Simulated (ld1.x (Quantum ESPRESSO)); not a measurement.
**revPBE TM dataset for selenium, scalar-relativistic all-electron reference.**

```json
{
 "Element": "Se (Z = 34)",
 "Generator": "ld1.x (Quantum ESPRESSO) 7.5",
 "Type": "norm-conserving Troullier–Martins (Kleinman–Bylander form)",
 "Functional": "revPBE",
 "Relativity": "scalar-relativistic",
 "Frozen core": "[Ne]",
 "Valence charge": "24",
 "Reference configuration": "3s2 3p6 3d10 4s2 4p2 (charge +2)",
 "Partial waves": "3s (bound): rc 0.70 bohr; 3p (bound): rc 0.70 bohr; 3d (bound): rc 0.85 bohr",
 "Local potential": "the d channel",
 "Core correction": "a·sin(br)/r model core, default radius (core density twice the valence density)"
}
```

Occupied shells without a wave of their own: 4p, 4s. They enter only through the test configuration that unscreens the potential, and ld1.x also counts them in the model core charge.

Results:

```
Cutoffs needed           : over 300 Ry and over 300 Ry (the cutoffs (Ry, on a coarse ladder) from which the occupation-weighted sum of valence levels, in a spherical-Bessel basis at the reference potential, stays within 10 and 1 mRy of its value at 400 Ry)
Ghost test               : no extra level below or beside the all-electron valence levels (s, p, d, f tested) (spherical-Bessel basis up to 400 Ry, 20 bohr box)
Largest excitation error : -2118 meV (all-electron minus pseudo) for 3s2 3p6 3d10 4s1 4p4, out of 7 test configurations
```

The potential misses its own reference levels by up to 1.4 eV, so it is not fit for use. ld1.x takes every shell without a wave as core, so the model core holds the 4p, 4s electrons as well and exchange and correlation see them twice. This cancels in the reference configuration, but the file is broken for other ones, and its errors say nothing about a proper core correction.

Generation and tests took about 2.2 s on one core of a shared server CPU.
